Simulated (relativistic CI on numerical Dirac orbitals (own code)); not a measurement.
## Calculated levels, At IX

These numbers are calculated, not measured: Dirac-Coulomb-Breit CI, separate exchange-only KLI orbitals for each configuration, QED by a radiative potential, unscaled Slater integrals (own radial code, finite nucleus).

CI space (outside the closed core [Kr] 4d10 4f14): 5s2.5p6.5d9, 5s2.5p6.5d8.6s, 5s2.5p6.5d8.5f, 5s2.5p5.5d10, 5s2.5p6.5d8.6p, 5s2.5p6.5d8.5g, 5s2.5p6.5d7.6s.6p, 5s2.5p6.5d7.5f.6s, 5s2.5p6.5d8.6d, 5s2.5p6.5d8.7s, 5s.5p6.5d10, 5s2.5p5.5d9.5f, 5s2.5p6.5d8.7p, 5s2.5p6.5d8.6f, 5s2.5p5.5d9.5g, 5s2.5p6.5d8.8p, 5s2.5p5.5d9.6s, 5s2.5p6.5d8.7f, 5s2.5p6.5d7.5g.6p, 5s2.5p6.5d8.8f, 5s.5p6.5d9.5f, 5s2.5p5.5d9.6d, 5s2.5p5.5d9.7s, 5s2.5p5.5d9.8s, 5s2.5p6.5d7.6s2, 5s2.5p6.5d6.5f.6s2, 5s2.5p6.5d6.6s2.6p, 5s2.5p6.5d6.5g.6s2, 5s2.5p6.5d6.6s2.6d. Double excitations out of closed p, d and f shells are left out; levels of such configurations are missing from the list, as are those of other unlisted configurations, and high levels can miss mixing partners.

The lowest level is 5s2.5p6.5d9 2D_5/2, with 100 % of that term; Hund's rules for 5s2.5p6.5d9 give 2D with J = 5/2, in agreement.

| No. | Configuration | Term | J | E (cm⁻¹) | % | Next component (%) | Lifetime (s) |
| --- | --- | --- | --- | --- | --- | --- | --- |
| 1 | 5s2.5p6.5d9 | 2D | 5/2 | 0 | 100 |  |  |
| 2 | 5s2.5p6.5d9 | 2D | 3/2 | 33649 | 100 |  | 1.63e-03 |
| 3 | 5s2.5p6.5d8.6s | 4F | 9/2 | 267268 | 94 | 6 2G | 2.94e-04 |
| 4 | 5s2.5p6.5d8.6s | 4F | 7/2 | 276842 | 47 | 46 2F | 1.03e-05 |
| 5 | 5s2.5p6.5d8.6s | 2D | 5/2 | 283089 | 44 | 43 4P | 2.39e-05 |
| 6 | 5s2.5p6.5d8.6s | 2D | 3/2 | 286245 | 52 | 22 4F | 1.16e-05 |
| 7 | 5s2.5p6.5d8.6s | 4F | 5/2 | 302539 | 75 | 15 2F | 3.19e-05 |
| 8 | 5s2.5p6.5d8.6s | 4F | 7/2 | 303200 | 53 | 45 2F | 7.70e-06 |
| 9 | 5s2.5p6.5d8.6s | 4P | 1/2 | 305933 | 69 | 25 2S | 2.08e-05 |
| 10 | 5s2.5p6.5d8.6s | 4P | 3/2 | 313812 | 62 | 29 4F | 4.21e-05 |
| 11 | 5s2.5p6.5d8.6s | 2F | 5/2 | 315997 | 43 | 39 4P | 7.31e-06 |
| 12 | 5s2.5p6.5d8.6s | 2P | 3/2 | 322307 | 51 | 29 4P | 5.48e-06 |
| 13 | 5s2.5p6.5d8.6s | 2G | 9/2 | 325272 | 94 | 6 4F | 8.42e-06 |
| 14 | 5s2.5p6.5d8.6s | 2G | 7/2 | 326613 | 90 | 9 2F | 9.85e-06 |
| 15 | 5s2.5p6.5d8.6s | 2P | 1/2 | 328485 | 81 | 15 4P | 3.43e-06 |
| 16 | 5s2.5p6.5d8.6s | 2D | 3/2 | 344628 | 46 | 29 4F | 7.16e-06 |
| 17 | 5s2.5p6.5d8.6s | 2F | 5/2 | 346543 | 39 | 39 2D | 5.85e-06 |
| 18 | 5s2.5p6.5d8.6s | 2S | 1/2 | 382914 | 71 | 16 4P | 4.68e-06 |
| 19 | 5s2.5p6.5d8.6p | 4D° | 7/2 | 385397 | 57 | 20 4F° | 4.27e-10 |
| 20 | 5s2.5p6.5d8.6p | 2G° | 9/2 | 389448 | 40 | 31 4G° | 4.45e-10 |
| 21 | 5s2.5p6.5d8.6p | 2D° | 3/2 | 398352 | 33 | 28 2P° | 4.08e-10 |
| 22 | 5s2.5p6.5d8.6p | 2F° | 5/2 | 399764 | 38 | 25 2D° | 4.24e-10 |
| 23 | 5s2.5p6.5d8.6p | 4D° | 5/2 | 418784 | 38 | 35 4F° | 1.88e-10 |
| 24 | 5s2.5p6.5d8.6p | 4G° | 7/2 | 418832 | 59 | 17 2G° | 3.49e-10 |
| 25 | 5s2.5p6.5d8.6p | 2P° | 1/2 | 419523 | 48 | 35 4D° | 4.17e-10 |
| 26 | 5s2.5p6.5d8.6p | 4D° | 3/2 | 428176 | 39 | 22 4P° | 2.68e-10 |
| 27 | 5s2.5p6.5d8.6p | 4P° | 1/2 | 431819 | 60 | 29 4D° | 4.55e-10 |
| 28 | 5s2.5p6.5d8.6p | 4G° | 5/2 | 432423 | 25 | 19 2D° | 9.49e-11 |
| 29 | 5s2.5p6.5d8.6p | 4D° | 3/2 | 439728 | 36 | 19 2P° | 8.54e-11 |
| 30 | 5s2.5p6.5d8.6p | 4G° | 11/2 | 439777 | 91 | 7 2H° | 1.36e-10 |
| 31 | 5s2.5p6.5d8.6p | 2H° | 9/2 | 439976 | 76 | 12 2G° | 4.05e-10 |
| 32 | 5s2.5p6.5d8.6p | 2F° | 7/2 | 441627 | 48 | 26 2G° | 1.54e-10 |
| 33 | 5s2.5p6.5d8.6p | 4F° | 9/2 | 445681 | 57 | 39 2G° | 1.41e-10 |
| 34 | 5s2.5p6.5d8.6p | 2F° | 7/2 | 447880 | 75 | 14 4D° | 2.66e-11 |
| 35 | 5s2.5p6.5d8.6p | 2D° | 5/2 | 449072 | 69 | 15 2F° | 3.21e-11 |
| 36 | 5s2.5p6.5d8.6p | 2D° | 5/2 | 454659 | 47 | 24 4P° | 3.41e-11 |
| 37 | 5s2.5p6.5d8.6p | 2F° | 7/2 | 458985 | 50 | 31 4D° | 1.08e-10 |
| 38 | 5s2.5p6.5d8.6p | 4G° | 5/2 | 459079 | 37 | 26 2D° | 1.19e-10 |
| 39 | 5s2.5p6.5d8.6p | 2P° | 3/2 | 460430 | 36 | 29 2D° | 2.46e-11 |
| 40 | 5s2.5p6.5d8.6p | 2P° | 1/2 | 461515 | 52 | 23 4D° | 1.24e-10 |
| 41 | 5s2.5p6.5d8.6p | 2P° | 3/2 | 467040 | 46 | 37 4F° | 3.80e-11 |
| 42 | 5s2.5p6.5d8.6p | 4G° | 9/2 | 472802 | 65 | 27 2G° | 1.40e-10 |
| 43 | 5s2.5p6.5d8.6p | 2F° | 5/2 | 474312 | 32 | 32 4D° | 9.37e-11 |
| 44 | 5s2.5p6.5d8.6p | 4F° | 7/2 | 476408 | 55 | 17 2F° | 8.46e-11 |
| 45 | 5s2.5p6.5d8.6p | 2D° | 3/2 | 480919 | 64 | 29 4D° | 2.50e-11 |
| 46 | 5s2.5p6.5d8.6p | 2P° | 3/2 | 481940 | 28 | 24 2D° | 7.51e-11 |
| 47 | 5s2.5p6.5d8.6p | 2F° | 5/2 | 484743 | 33 | 31 4P° | 6.86e-11 |
| 48 | 5s2.5p6.5d8.6p | 4D° | 1/2 | 485284 | 53 | 38 2P° | 7.38e-11 |
| 49 | 5s2.5p6.5d8.6p | 4D° | 7/2 | 486611 | 49 | 32 2G° | 1.25e-10 |
| 50 | 5s2.5p6.5d8.6p | 2D° | 3/2 | 489096 | 39 | 28 2P° | 2.75e-11 |
| 51 | 5s2.5p6.5d8.6p | 2H° | 11/2 | 491800 | 91 | 7 4G° | 1.50e-10 |
| 52 | 5s2.5p6.5d8.6p | 2S° | 1/2 | 493774 | 41 | 24 4D° | 1.24e-10 |
| 53 | 5s2.5p6.5d8.6p | 2F° | 5/2 | 493997 | 79 | 12 2D° | 2.79e-11 |
| 54 | 5s2.5p6.5d8.6p | 4D° | 5/2 | 495918 | 54 | 34 2D° | 1.28e-10 |
| 55 | 5s2.5p6.5d8.6p | 4S° | 3/2 | 500313 | 46 | 29 2D° | 9.88e-11 |
| 56 | 5s2.5p6.5d8.6p | 2G° | 7/2 | 501977 | 68 | 27 2F° | 9.25e-11 |
| 57 | 5s2.5p6.5d8.6p | 2P° | 1/2 | 502859 | 88 | 8 2S° | 1.89e-11 |
| 58 | 5s2.5p6.5d8.6p | 2G° | 9/2 | 505346 | 79 | 16 2H° | 1.26e-10 |
| 59 | 5s2.5p6.5d8.6p | 2P° | 3/2 | 513858 | 31 | 25 2D° | 1.36e-10 |
| 60 | 5s2.5p6.5d8.6p | 2F° | 5/2 | 517302 | 34 | 33 2D° | 6.07e-11 |
| 61 | 5s2.5p6.5d8.6p | 2F° | 7/2 | 517682 | 45 | 23 2G° | 1.36e-10 |
| 62 | 5s2.5p6.5d8.6p | 2P° | 1/2 | 524345 | 57 | 30 4D° | 4.52e-11 |
| 63 | 5s2.5p6.5d8.5f | 4D° | 5/2 | 539709 | 36 | 30 4F° | 4.49e-09 |
| 64 | 5s2.5p6.5d8.5f | 4F° | 7/2 | 540159 | 55 | 28 4D° | 2.55e-09 |
| 65 | 5s2.5p6.5d8.5f | 4P° | 3/2 | 542106 | 31 | 29 4D° | 8.53e-10 |
| 66 | 5s2.5p6.5d8.5f | 4F° | 9/2 | 543561 | 71 | 17 4G° | 2.59e-08 |
| 67 | 5s2.5p6.5d8.5f | 4I° | 15/2 | 546166 | 91 | 9 2K° | 2.84e-04 |
| 68 | 5s2.5p6.5d8.5f | 2P° | 1/2 | 547478 | 43 | 25 2S° | 2.03e-09 |
| 69 | 5s2.5p6.5d8.5f | 2F° | 5/2 | 548588 | 39 | 21 4P° | 3.56e-10 |
| 70 | 5s2.5p6.5d8.5f | 4H° | 13/2 | 548657 | 45 | 38 4I° | 6.65e-05 |

Energies count from the lowest computed level; ° marks odd parity; lifetimes are radiative, by E1, M1, E2 decay to levels of this space only.

The mean weight of the leading LS term, summed over parents, in these 70 levels is 56 %, and that of the leading jj configuration (from the same eigenvectors) 88 %, so jj coupling describes them better and the LS labels are nominal.

At this charge configurations can still be misplaced by up to about 7 % of their energy. Levels and lines within the n = 5 or 6 shells can be off by up to 10 % or somewhat more, and those that change n by about 2 %, since core polarisation is missing. Levels that differ in their count of f electrons can be misplaced by several ten thousand cm⁻¹, since the correlation energy of f electrons is missing or only estimated; rates across such gaps can be off by orders of magnitude.

LS names give the leading component of a level, which can be under half, so a name can repeat, a term be missing and a line seem to break the LS rules.

The calculation behind this needed 6.6 s of wall time on one thread of Intel Xeon Platinum 8375C (Ice Lake). The host was shared with other jobs.
